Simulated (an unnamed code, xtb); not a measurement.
**Ligand exchange: C2H5ClSi + C2H8Si → C2H8Si2 + C2H5Cl**

Species: C2H5ClSi `C=C[SiH2]Cl`, singlet; C2H8Si `CC[SiH3]`, singlet; C2H8Si2 `C=C[SiH2][SiH3]`, singlet; C2H5Cl (chloroethane) `CCCl`, singlet. The partners trade Cl for SiH3: Si–Cl and C–SiH3 bonds give way to Si–SiH3 and C–Cl.

Shapes, held fixed at every level: PBE0-D4/def2-TZVP. Flexible molecules stand in one conformer, not always the lowest. Programs: unnamed code, xtb 6.7.1. The zero-point and thermal change to 298 K, harmonic and unscaled (PBE0-D4/def2-TZVP), is -0.5 kJ/mol.

| level | kind | ΔH(298 K) (kJ/mol) | less CCSD(T)/CBS estimate | core time (sum over the molecules) |
| --- | --- | --- | --- | --- |
| GFN0-xTB | semi-empirical | +161.2 | +16.5 | – |
| HF/def2-TZVPP | Hartree–Fock | +154.0 | +9.3 | – |
| SPW92/def2-TZVPP | LDA | +127.4 | -17.3 | 13 s |
| r2SCAN-D4/def2-TZVPP | meta-GGA | +140.0 | -4.7 | 40 s |
| wB97M-V/def2-TZVPP | range-separated hybrid | +149.9 | +5.2 | 90 s |
| wB97X-V/def2-TZVPP | range-separated hybrid | +141.2 | -3.5 | 62 s |
| CCSD(T)/def2-SVP | coupled cluster or CI | +138.2 | -6.5 | 24 s |
| CCSD/def2-SVP | coupled cluster or CI | +140.5 | -4.2 | – |
| CCSD(T)/CBS estimate | coupled cluster or CI | +144.7 | 0.0 | 13 min |

The highest level, CCSD(T)/CBS estimate, gives ΔH(298 K) = +144.7 kJ/mol; the levels span +127.4 to +161.2. The column of differences is taken from that level and isn't an error. No measured value is set beside it here. The CBS estimate extrapolates MP2 from def2-TZVPP and def2-QZVPP and adds CCSD(T) − MP2 in the triple-zeta set, cores frozen. Core time is wall time times threads, on shared x86 and Arm servers, and rough.

Run times, for example: PBE0-D4/def2-TZVP vibrational analysis in the unnamed code (4 runs, 8 to 12 atoms), 66 s to 2.8 min each on 2 to 4 threads. The times give a sense of scale, and aren't a controlled comparison. Some hosts were shared, and the unnamed code was a development build.
